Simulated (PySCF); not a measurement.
NICS in isomers of C6H10N2S.

Definitions: NICS(0) = −σiso at the ring centroid; NICS(1) = −σiso and NICS(1)zz = −σzz at ±1 Å along the ring normal z. Level: GIAO PBE0/pcSseg-1 (PySCF, non-relativistic, gas phase) on the GFN2-xTB geometries, one conformer each. Atom numbers follow the mapped SMILES.

Problem. Order these rings by mean NICS(1)zz, lowest (most negative) first (ppm).
A. ring C5–C6–S7–N8–N9 in `[CH3:1][C:2]([CH3:3])([CH3:4])[c:5]1[cH:6][s:7][n:8][n:9]1`
B. ring C3–C4–C5–S6–C7 in `[CH3:1][NH:2][c:3]1[cH:4][cH:5][s:6][c:7]1[NH:8][CH3:9]`
C. ring C5–N6–N7–C8–S9 in `[CH3:1][C:2]([CH3:3])([CH3:4])[c:5]1[n:6][n:7][cH:8][s:9]1`
D. ring C5–C6–N7–N8–S9 in `[CH3:1][C:2]([CH3:3])([CH3:4])[c:5]1[cH:6][n:7][n:8][s:9]1`

Solution. A (-32.4), D (-30.1), C (-27.4), B (-22.2).

```json
{"SMILES": "CC(C)(C)c1csnn1", "ring": "5-membered ring with 2 N and S; formal bonds all aromatic", "NICS(0)": "-12.6", "NICS(1)": "-13.6", "NICS(1)zz": "-32.4", "HOMA": "–", "rms pucker (Å)": "0.00", "ring atoms with four or more neighbours": "0"}
{"SMILES": "CC(C)(C)c1cnns1", "ring": "5-membered ring with 2 N and S; formal bonds all aromatic", "NICS(0)": "-11.5", "NICS(1)": "-12.9", "NICS(1)zz": "-30.1", "HOMA": "–", "rms pucker (Å)": "0.00", "ring atoms with four or more neighbours": "0"}
{"SMILES": "CC(C)(C)c1nncs1", "ring": "5-membered ring with 2 N and S; formal bonds all aromatic", "NICS(0)": "-12.2", "NICS(1)": "-12.2", "NICS(1)zz": "-27.4", "HOMA": "0.69", "rms pucker (Å)": "0.00", "ring atoms with four or more neighbours": "0"}
{"SMILES": "CNc1ccsc1NC", "ring": "5-membered ring with S; formal bonds all aromatic", "NICS(0)": "-13.1", "NICS(1)": "-10.2", "NICS(1)zz": "-22.2", "HOMA": "0.75", "rms pucker (Å)": "0.00", "ring atoms with four or more neighbours": "0"}
```

NICS(0) gives another order. The isotropic NICS(1) gives the same order. HOMA uses Krygowski's 1993 parameters; it is left out where a ring has a four-coordinate atom, a triple bond, no multiple bond or a kind of bond without parameters. NICS(1) and NICS(1)zz are means over the two faces.

Run times: 4 timed runs behind this (PBE0/pcSseg-1 NMR shielding; inputs of 19 atoms) took 36 to 83 s of wall time each, on one thread of Arm Neoverse V1 or Arm Neoverse V2 (where recorded). Some hosts were shared with other jobs, which can slow a run.
